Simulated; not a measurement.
System: C₅H₁₂O (charge 0, singlet). 
Coordinates optimised at B3LYP-D3(BJ)/def2-TZVP:
```xyz
18

C     -2.7078    -0.6533    -0.4154
C     -1.5179     0.0262     0.2558
C     -0.2222    -0.1456    -0.5323
C      0.9870     0.5091     0.1175
C      2.2368     0.4064    -0.7456
O      1.1832    -0.1391     1.3803
H     -2.5390    -1.7282    -0.5173
H     -3.6239    -0.5148     0.1617
H     -2.8814    -0.2510    -1.4169
H     -1.3770    -0.3749     1.2610
H     -1.7252     1.0950     0.3754
H     -0.3435     0.2752    -1.5357
H     -0.0050    -1.2114    -0.6603
H      0.7579     1.5707     0.2909
H      3.0943     0.8693    -0.2502
H      2.0930     0.9136    -1.7019
H      2.4782    -0.6406    -0.9389
H      1.9499     0.2533     1.8107
```

Total electronic energies in hartree. Cores are frozen in the correlated levels unless marked. Spin-orbit coupling is left out. Non-relativistic. Basis-set limits of correlation are two-point, X^-3; Hartree-Fock from the larger set. The bracket is a focal-point correction in the basis named.

```json
[
 {"level": "HF/aug-cc-pVDZ", "program": "unnamed code", "energy (Eh)": "-271.22627"},
 {"level": "CAM-B3LYP-D4/def2-TZVPD", "program": "unnamed code + dftd4", "energy (Eh)": "?"},
 {"level": "B2GP-PLYP-D4/def2-TZVPD", "program": "unnamed code + dftd4", "energy (Eh)": "?"},
 {"level": "RPA@PBE/cc-pVTZ", "program": "unnamed code", "energy (Eh)": "-273.09618"},
 {"level": "RI-MP2/aug-cc-pVTZ", "program": "unnamed code", "energy (Eh)": "-272.43895"},
 {"level": "RI-MP2/CBS(cc-pVTZ,cc-pVQZ)", "program": "unnamed code", "energy (Eh)": "-272.5623"},
 {"level": "CCSD/CBS(cc-pVTZ,cc-pVQZ)", "program": "unnamed code", "energy (Eh)": "-272.5991"},
 {"level": "RI-MP2/CBS(aug-cc-pVTZ,aug-cc-pVQZ)+[CCSD(T)-MP2]/aug-cc-pVDZ", "program": "unnamed code", "energy (Eh)": "-272.6701"},
 {"level": "CCSD(T)/CBS(cc-pVTZ,cc-pVQZ)", "program": "unnamed code", "energy (Eh)": "-272.6525"}
]
```

Problem. Fill in the missing entries.

Solution. 
- CAM-B3LYP-D4/def2-TZVPD, energy (Eh): -272.95788
- B2GP-PLYP-D4/def2-TZVPD, energy (Eh): -272.79044
